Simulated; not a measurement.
Reactions of CH6FNSSi, SMILES `CN[SiH](F)S`.

Calculated with an electronic-structure code (gas phase, PBE0-D4/def2-TZVP geometries, no zero-point term in ΔE). CCSD(T)/CBS adds triple-zeta CCSD(T) − MP2 to the extrapolated MP2 energy (def2 sets, frozen cores). This one scheme is used for every species. Functionals use def2-TZVPP. def2 core potentials past Kr. For Ga, Zr outer-core shells are correlated without core-valence functions, which leaves a few kJ/mol of doubt a bond. Scalar relativity is left out up to krypton. One conformer a species, not always the lowest. Close contacts that the SMILES don't draw, and that count in the energies: Ga···S 2.64 Å in `SB[CH2][GaH2]`; S···Al 2.53 Å in `F[SiH]([AlH2])S`.

| reaction | CCSD/CBS(def2) (eV) | B2PLYP (eV) | CCSD(T)/CBS(def2) (eV) |
| --- | --- | --- | --- |
| `CN[SiH](F)S` + CH₃OH → `CN[SiH](F)OC` + H₂S | -0.59 | -0.60 | -0.56 |
| `CN[SiH](F)S` + `B[CH2][GaH2]` → `CN[SiH2]F` + `SB[CH2][GaH2]` | -0.31 | -0.33 | -0.38 |
| `CN[SiH](F)S` + `CCC(C)(C)C` → `CN[SiH](C)F` + `CCC(C)(C)S` | 0.62 | 0.60 | 0.60 |
| `CN[SiH](F)S` + NH₃ → `CN[SiH](N)F` + H₂S | -0.13 | -0.13 | -0.10 |
| `CN[SiH](F)S` + `C=NC(C)=N` → `CN[SiH](C)S` + `C=NC(=N)F` | 1.81 | 1.75 | 1.79 |
| `CN[SiH](F)S` + PH₃ → `CN[SiH](P)S` + H–F | 1.32 | 1.40 | 1.26 |
| `CN[SiH](F)S` → CH₃NH₂ + `F[Si]S` | 2.27 | 2.13 | 2.26 |
| `CN[SiH](F)S` + `[NH2][Zr]([F])([F])[F]` → `C[NH][Zr]([F])([F])[F]` + `N[SiH](F)S` | -0.07 | -0.09 | -0.08 |
| `CN[SiH](F)S` + `F[B]([AlH2])[SiH3]` → `F[SiH]([AlH2])S` + `CNB(F)[SiH3]` | -1.12 | -1.20 | -1.18 |
| `CN[SiH](F)S` + `C=CC(F)(F)Cl` → `CN[SiH](S)Cl` + `C=CC(F)(F)F` | 0.07 | 0.09 | 0.09 |

Largest T1 diagnostic: 0.017, for `[NH2][Zr]([F])([F])[F]`.

Wall times of runs on species here (2 to 20 atoms): PBE0-D4/def2-TZVPP single point (29 runs), 0.15 to 5 s each on 2 to 4 threads, plus one NVIDIA H100 GPU for 3 of the runs; PBE0-D4/def2-TZVP vibrational analysis (24 runs), 1.2 s to 4.4 min each on 2 to 4 threads, plus one NVIDIA H100 GPU for one of the runs. They ran on various AMD EPYC, Arm Neoverse and Intel Xeon processors (where recorded). Some hosts and some GPUs were shared, so the times are rough. The program was a development build.
